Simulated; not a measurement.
`[SiH3]CCI` + `C[NH][GaH2]` → `C[N]([SiH3])[GaH2]` + `CCI` at 298.15 K and 1 bar (ligand exchange at the Si–C bond).

Calculated with an electronic-structure code (gas phase, PBE0-D4/def2-TZVP geometries, no zero-point term in ΔE). CBS: MP2 limit from def2 TZ/QZ plus the TZ coupled-cluster correction, frozen cores. def2 core potentials past Kr. For Ga, I outer-core shells are correlated without core-valence functions, which leaves a few kJ/mol of doubt a bond. Scalar relativity is left out up to krypton. One conformer a species, not always the lowest.

| species | CCSD(T)/CBS energy (Eh) | H − E (kJ/mol) | S (J/(mol·K)) |
| --- | --- | --- | --- |
| `[SiH3]CCI` | -666.83625 | 230.9 | 350.2 |
| `C[NH][GaH2]` | -2020.30020 | 194.0 | 303.2 |
| `C[N]([SiH3])[GaH2]` | -2310.60002 | 239.5 | 354.8 |
| `CCI` | -376.55933 | 185.8 | 294.3 |

H − E and S are ideal-gas, rigid-rotor, harmonic terms from PBE0-D4/def2-TZVP, for one conformer and one mirror image of each species. 1 Eh = 2625.50 kJ/mol, R = 8.31446 J/(mol·K).

Task: By hand: ΔE, ΔH, ΔS and ΔG.

Result: ΔE = (-2310.60002) + (-376.55933) − (-666.83625) − (-2020.30020) = -0.02290 Eh = -60.1 kJ/mol. Δ(H − E) = 239.5 + 185.8 − 230.9 − 194.0 = 0.4, so ΔH = -59.7 kJ/mol. ΔS = 354.8 + 294.3 − 350.2 − 303.2 = -4.3 J/(mol·K). ΔG = -59.7 − 298.15 × (-4.3)/1000 = -58.4 kJ/mol.

Task: By hand: the equilibrium constant, and the temperature at which ΔG would vanish if ΔH and ΔS stayed fixed.

Result: log₁₀ K = −ΔG/(RT ln 10) = 10.2. ΔG = 0 at ΔH/ΔS = 13884 K, far beyond where these terms or the molecules hold.

The number of gas molecules stays the same, so ΔS is small and ΔH decides. A doubt of 5 kJ/mol in ΔE shifts log₁₀ K by 0.9 here. Other conformers and mirror images would add mixing entropy, several J/(mol·K) or more a flexible species. These are equilibria of isolated gas molecules and say nothing of rates. Largest T1 diagnostic: 0.015 (customary marks: 0.02 for closed shells, 0.045 for open ones).

Wall times of runs on species here (8 to 12 atoms): PBE0-D4/def2-TZVP relaxation (4 runs), 8.5 to 30 s each; PBE0-D4/def2-TZVP vibrational analysis (4 runs), 51 s to 2.8 min each. They ran on 4 threads of Arm Neoverse V1 or Arm Neoverse V2. The hosts were shared with other jobs. The program was a development build.
